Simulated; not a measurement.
A set of 12 reactions (ligand exchange), with CCSD(T)/CBS values in kJ/mol:

```csv
reaction,ΔE
`C[S][Sn][O][SiH3]` + `[CH3][AlH][TeH]` → `[CH3][AlH][Te][SiH3]` + `C[S][Sn][OH]`,43.7
`CBO[SiH2]F` + `NC=[Se]` → `CBNC=[Se]` + `O[SiH2]F`,16.7
`[OH][In]([OH])[O][SiH3]` + `[NH2][AlH2]` → `[AlH2][NH][SiH3]` + `[OH][In]([OH])[OH]`,48.9
`O[SiH2]S[SiH2][SiH3]` + `C=C[SiH2]N` → `C=C[SiH2]N[SiH2]O` + `[SiH3][SiH2]S`,-1.9
`C[SiH2]BO` + `OCS` → `OBSCO` + `C[SiH3]`,-112.2
`N[SiH2][SiH2]N` + `NCN` → `NCN[SiH2]N` + `N[SiH3]`,-73.6
`FC([SiH3])O[SiH3]` + `OB[SiH3]` → `[SiH3]BO[SiH3]` + `OC(F)[SiH3]`,0.5
`N[SiH2]N[SiH2]Cl` + `CN[SiH3]` → `CN([SiH3])[SiH2]Cl` + `N[SiH2]N`,-1.0
`N[SiH](O)CBr` + `N[SiH](N)F` → `N[Si@H](O)N[Si@@H](N)F` + `CBr`,-85.3
`FC([SiH3])O[SiH3]` + `N[SiH](Cl)Cl` → `[SiH3]N[SiH](Cl)Cl` + `FCO[SiH3]`,-84.9
`[CH3][GaH][C](=N)F` + CH₃OH → `C[O][GaH][CH3]` + `N=CF`,-67.5
`C=N[SiH2]C` + `S[SiH2][GaH2]` → `C[SiH2]S[SiH2][GaH2]` + `C=N`,-35.9
```

Calculated with an electronic-structure code (gas phase, PBE0-D4/def2-TZVP geometries, no zero-point term in ΔE). CCSD(T)/CBS adds triple-zeta CCSD(T) − MP2 to the extrapolated MP2 energy (def2 sets, frozen cores). This one scheme is used for every species. DFT in def2-TZVPP. B3LYP here is the variant with VWN-RPA as its local correlation; programs differ in this. Elements past krypton have def2 core potentials. For Br, Ga, In, Se, Sn, Te outer-core shells are correlated without core-valence functions, which leaves a few kJ/mol of doubt a bond. Scalar relativity is left out up to krypton. One conformer a species, not always the lowest.

Question: Give the mean, mean absolute and largest difference (level minus CCSD(T)/CBS, kJ/mol) for: r2SCAN-D4, PBE0-D4, B3LYP-D4, ωB97X-V, B2PLYP, r2SCAN, PBE0, HF/def2-TZVPP, SCS-MP2/def2-TZVPP, CCSD/def2-TZVPP, CCSD(T)/def2-TZVPP, HF/def2-QZVPP, MP2/def2-QZVPP, SCS-MP2/def2-QZVPP. (Estimate.)

Answer: the program gave:
```tsv
level	mean	mean absolute	largest
r2SCAN-D4	0.9	3.7	-7.2
PBE0-D4	1.3	4.6	13.8
B3LYP-D4	1.5	3.1	6.9
ωB97X-V	2.0	2.4	7.8
B2PLYP	1.6	3.9	15.2
r2SCAN	1.4	3.9	7.0
PBE0	2.9	5.3	13.0
HF/def2-TZVPP	3.7	12.0	31.1
SCS-MP2/def2-TZVPP	-1.2	4.3	-9.1
CCSD/def2-TZVPP	0.7	3.2	9.2
CCSD(T)/def2-TZVPP	-0.2	1.9	5.8
HF/def2-QZVPP	3.7	12.8	32.3
MP2/def2-QZVPP	-2.8	3.1	-8.8
SCS-MP2/def2-QZVPP	-1.0	3.6	-9.7
```

The largest T1 diagnostic in the set is 0.017, for `[OH][In]([OH])[OH]` (customary mark 0.02).

CCSD(T)/CBS is a level of theory with its own doubt, and the functionals carry their triple-zeta basis error, so these figures describe this set and don't rank the functionals.

Wall times of runs on species here (5 to 15 atoms): PBE0-D4/def2-TZVPP single point (47 runs), 0.6 to 8 s each on 2 to 4 threads, plus one NVIDIA H100 GPU for 4 of the runs; wB97X-V/def2-TZVPP single point (47 runs), 1.8 to 18 s each on 2 to 4 threads, plus one NVIDIA H100 GPU for 4 of the runs; PBE0-D4/def2-TZVP relaxation (47 runs), 2.9 s to 3 min each on 2 to 4 threads, plus one NVIDIA H100 GPU for 6 of the runs; PBE0-D4/def2-TZVP vibrational analysis (36 runs), 11 s to 7.5 min each on 2 to 4 threads, plus one NVIDIA H100 GPU for 2 of the runs. They ran on various AMD EPYC, Arm Neoverse and Intel Xeon processors (where recorded). Some hosts and some GPUs were shared, and the program was a development build.
